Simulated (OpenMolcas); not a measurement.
**Cm³⁺: effect of the basis set**

```json
{
 "Program": "OpenMolcas",
 "Method": "MS-CASPT2, IPEA 0.25 Eh, imaginary shift 0.1 Eh (closed shells correlated: 6s 6p)",
 "Active space": "7 electrons in 7 orbitals (5f)",
 "State averaging": "2S+1 = 8 odd, 1 root; 2S+1 = 6 odd, 48 roots; 2S+1 = 4 odd, 215 roots kept (CI in the orbitals of an earlier block, 137 in the spin-orbit step); 2S+1 = 2 odd, 175 roots kept (CI in the orbitals of an earlier block, 113 in the spin-orbit step)",
 "Spin-orbit coupling": "state interaction with AMFI integrals over the reference wave functions, term energies averaged over their components"
}
```

A. ANO-RCC-VDZP [8s7p5d3f1g], DKH2, point nucleus; CASPT2 step about 100 core-seconds
B. ANO-RCC-VTZP [9s8p6d4f2g1h], DKH2, point nucleus; CASPT2 step roughly 3 core-minutes
C. ANO-RCC-VQZP [10s9p7d5f3g2h], DKH2, point nucleus; CASPT2 step of the order of 12 core-minutes

Energies in cm⁻¹ above 5f⁷ ⁸S°_7/2.

| Level | A | B | C |
| --- | --- | --- | --- |
| 5f⁷ ⁸S°_7/2 | 0.0 | 0.0 | 0.0 |
| 5f⁷ ⁶P°_5/2 [54 %] | 23950 | 23310 | 23040 |
| 5f⁷ ⁶P°_3/2 [71 %] | 26370 | 25780 | 25520 |
| 5f⁷ ⁶I°_7/2 [51 %] | 26850 | 26120 | 25830 |
| 5f⁷ ⁶I°_17/2 | 30490 | 29730 | 29500 |
| 5f⁷ ⁶I°_11/2 | 30760 | 29980 | 29750 |
| 5f⁷ ⁶D°_9/2 [50 %] | 31290 | 30410 | 30190 |
| 5f⁷ ⁶I°_13/2 | 31740 | 30960 | 30750 |
| 5f⁷ ⁶I°_15/2 | 32090 | 31320 | 31120 |
| 5f⁷ ⁶D°_7/2 [52 %] | 33880 | 32980 | 32710 |
| 5f⁷ ⁶D°_3/2 [63 %] | 36160 | 35270 | 35060 |
| 5f⁷ ⁶D°_1/2 | 36210 | 35300 | 35130 |
| 5f⁷ ⁶G°_13/2 | 44900 | 43400 | 43160 |
| 5f⁷ ⁶F°_1/2 [52 %] | 45080 | 43960 | 43630 |
| 5f⁷ ⁶F°_3/2 [50 %] | 50550 | 49330 | 49020 |
| 5f⁷ ⁴N°_23/2 [72 %] | 50810 | 49790 | 49470 |

Among A to C the level of the table that moves most is 5f⁷ ⁶G°_13/2, by 1700 cm-1 (lowest in C, highest in A). Moves below CASPT2's spread within the term are not significant.

CASPT2 breaks the degeneracy within a term, and the mean is taken; among the terms shown or strongly mixed into the levels shown the widest spread is 520 cm-1 (5f⁷ ⁶I°, C). Blocks of more than 70 roots (2S+1 = 4 odd, 2 odd) ran without multistate coupling. High states are left out of the spin-orbit mixing, so the order of close 5f levels may be wrong. Terms from blocks run as CI alone lack orbitals of their own. The CASPT2 spread within a term exceeds the gap to the next term for 5f⁷ ⁶H° and 5f⁷ ⁴H°(1), so the order of their levels is uncertain (figures for B; the like holds for C). The basis is small and was not contracted for so high a charge (holds for A). Levels of configurations outside the active space are missing. The table leaves out levels that lie high or whose names do not pair safely across all columns.

A share in square brackets marks a mixed level and gives the weight of the term that names it, the lowest over the columns. A number in round brackets counts repeated terms of one configuration in the order of the reference energies. ° marks odd parity.

Hardware used for the timed runs behind this: one thread of Intel Xeon 6975P-C (Granite Rapids), where recorded. Some hosts were shared with other jobs.
